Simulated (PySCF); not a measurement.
C5H7ClO.
Numbering: `[Cl:1][C:2]1=[CH:3][CH2:4][CH2:5][CH2:6][O:7]1` (hydrogens: H8 on C3; H9, H10 on C4; H11, H12 on C5; H13, H14 on C6)

Structure used (GFN2-xTB), in Å, numbered top down from 1:
```xyz
14
C5H7ClO angstrom
Cl     3.168   -0.918   -0.020
C      1.510   -0.443   -0.030
C      1.131    0.816   -0.210
C     -0.319    1.204   -0.149
C     -1.123    0.071    0.483
C     -0.667   -1.254   -0.121
O      0.701   -1.509    0.160
H      1.865    1.584   -0.380
H     -0.425    2.119    0.438
H     -0.688    1.419   -1.157
H     -0.942    0.046    1.559
H     -2.191    0.203    0.312
H     -0.812   -1.237   -1.209
H     -1.209   -2.101    0.302
```

The closed-shell SCF was solved with PySCF and density fitting under several settings on one GFN2-xTB geometry (grid level 2 and gas phase unless stated).

```json
{"settings": "PBE0/pcSseg-1", "basis functions": "161", "SCF cycles": "14", "E (Eh)": "-729.6295", "HOMO (eV)": "-6.56", "LUMO (eV)": "0.59", "dipole (D)": "3.02"}
{"settings": "PBE0/def2-SVPD", "basis functions": "206", "SCF cycles": "14", "E (Eh)": "-729.3661", "HOMO (eV)": "-6.59", "LUMO (eV)": "0.34", "dipole (D)": "3.06"}
```

Estimate the row for these settings: BP86/pcseg-1.

| settings | basis functions | SCF cycles | E (Eh) | HOMO (eV) | LUMO (eV) | dipole (D) |
| --- | --- | --- | --- | --- | --- | --- |
| BP86/pcseg-1 | 137 | 15 | -730.1201 | -5.47 | -0.46 | 2.96 |

Over all rows, what range does the HOMO–LUMO gap span?

From 5.01 eV (BP86/pcseg-1) to 7.15 eV (PBE0/pcSseg-1). The functional of the narrowest has no exact exchange, that of the widest 25 % exact exchange.

And the dipole moment?

From 2.96 D (BP86/pcseg-1) to 3.06 D (PBE0/def2-SVPD); the largest is 1.03 times the smallest, and the median is 3.02 D.

Compare two rows with the functional PBE0: PBE0/pcSseg-1 and PBE0/def2-SVPD. Which energy is lower, and by how much?

PBE0/pcSseg-1 (161 functions) lies 0.2634 Eh or 165 kcal/mol below PBE0/def2-SVPD (206 functions). The smaller set gives the lower energy; the two sets aren't nested, so the variational bound doesn't order them by size.

Whole jobs, the steps after the SCF included, on one thread of an Intel Xeon Platinum 8488C, shared host:

```csv
settings,work after the SCF,wall time,peak memory
PBE0/pcSseg-1,"shieldings, ring-centre shieldings, charges and field gradients",22 s,0.74 GiB
PBE0/def2-SVPD,"6 singlets by full TDDFT, 2 Tamm–Dancoff triplets, polarisability",29 s,0.84 GiB
BP86/pcseg-1,"shieldings, ring-centre shieldings, charges and field gradients",20 s,0.63 GiB
```

Cycle counts include a coarse-grid stage where the run had one.

One conformer stands for the species.
